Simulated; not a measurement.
`[CH3][Al]([NH2])[Cl]` + `[AlH3]` → `[CH3][Al]([NH2])[AlH2]` + HCl  (formal exchange of groups at the Al–Cl bond)

Isolated molecules relaxed with PBE0-D4/def2-TZVP; ΔE leaves out vibrations. CBS: MP2 limit from def2 TZ/QZ plus the TZ coupled-cluster correction, frozen cores. This one scheme is used for every species. Functionals use def2-TZVPP. B3LYP here is the variant with VWN-RPA as its local correlation; programs differ in this. HSE06 is defined as in plane-wave codes. Each species was taken in one conformer, which may not be the lowest.

| level | ΔE (kcal/mol) | difference from CCSD(T)/CBS |
| --- | --- | --- |
| LDA (SPW92) | 36.2 | -4.4 |
| PBE-D4 | 36.3 | -4.3 |
| revPBE-D4 | 37.0 | -3.6 |
| BLYP-D4 | 40.1 | -0.5 |
| r2SCAN-D4 | 41.5 | 0.9 |
| B97M-V | 44.4 | 3.8 |
| PBE0-D4 | 38.2 | -2.4 |
| B3LYP-D4 | 41.3 | 0.7 |
| r2SCANh-D4 | 41.8 | 1.2 |
| r2SCAN0-D4 | 42.1 | 1.5 |
| BHLYP-D4 | 43.3 | 2.7 |
| CAM-B3LYP-D4 | 42.4 | 1.8 |
| ωB97M-V | 43.5 | 2.9 |
| B2PLYP | 42.0 | 1.4 |
| PBE-QIDH | 40.8 | 0.2 |
| PBE | 36.1 | -4.5 |
| revPBE | 36.2 | -4.4 |
| BLYP | 39.6 | -1.0 |
| r2SCAN | 41.5 | 0.9 |
| PBE0 | 38.1 | -2.5 |
| B3LYP | 41.0 | 0.4 |
| r2SCANh | 41.8 | 1.2 |
| r2SCAN0 | 42.1 | 1.5 |
| HSE06 | 38.1 | -2.5 |
| BHLYP | 43.3 | 2.7 |
| CAM-B3LYP | 42.4 | 1.8 |
| LC-ωPBE | 40.5 | -0.1 |
| RPA@PBE/def2-TZVPP | 38.0 | -2.6 |
| HF/def2-SVP | 47.0 | 6.4 |
| MP2/def2-SVP | 44.5 | 3.9 |
| CCSD/def2-SVP | 42.1 | 1.5 |
| CCSD(T)/def2-SVP | 41.4 | 0.8 |
| HF/def2-TZVPP | 45.3 | 4.7 |
| SCS-MP2/def2-TZVPP | 42.5 | 1.9 |
| CCSD/def2-TZVPP | 40.2 | -0.4 |
| CCSD(T)/def2-TZVPP | 39.6 | -1.0 |
| HF/def2-QZVPP | 45.4 | 4.8 |
| SCS-MP2/def2-QZVPP | 43.1 | 2.5 |
| HF/CBS(def2) | 45.4 | 4.8 |
| CCSD/CBS(def2) | 41.1 | 0.5 |
| CCSD(T)/CBS | 40.6 | 0 |

Problem. What do rigid-rotor, harmonic-oscillator terms from PBE0-D4/def2-TZVP frequencies (298.15 K, 1 bar) make of the CCSD(T)/CBS value? (An estimate is asked.)

Solution. The program gave: ΔZPE = -0.1 kcal/mol, ΔH = +41.2 kcal/mol, ΔS = 22 J/(mol·K), ΔG = +39.6 kcal/mol. Modes under 50 cm⁻¹ make the entropy rough.

Largest T1 diagnostic among the species: 0.011.

At CCSD(T), def2-SVP lies +0.8 kcal/mol from the extrapolated value and def2-TZVPP −1.0 kcal/mol. From BLYP to BHLYP (50 % exact exchange), in def2-TZVPP and without D4, ΔE moves by +3.7 kcal/mol. In def2-TZVPP, CCSD(T) changes the Hartree–Fock value by −5.7 kcal/mol (the triples alone add −0.6 kcal/mol) and MP2 changes it by −2.4 kcal/mol.

CCSD(T)/CBS has its own doubt, a few kJ/mol and more with outer-core shells, so smaller differences from it don't rank the levels.

Wall times of runs on species here (2 to 11 atoms): BLYP-D4/def2-TZVPP single point (4 runs), 0.2 to 2.6 s each; PBE0-D4/def2-TZVPP single point (4 runs), 0.2 to 3.6 s each; CCSD(T)/def2-QZVPP single point (2 runs), 0.95 to 4.9 s each; r2SCANh-D4/def2-TZVPP single point (4 runs), 0.6 to 7 s each; wB97M-V/def2-TZVPP single point (4 runs), 0.8 to 15 s each; PBE0-D4/def2-TZVP vibrational analysis (4 runs), 1.5 s to 2.6 min each. They ran on 2 threads of Arm Neoverse V2 (where recorded). Some hosts were shared with other jobs. The program was a development build.
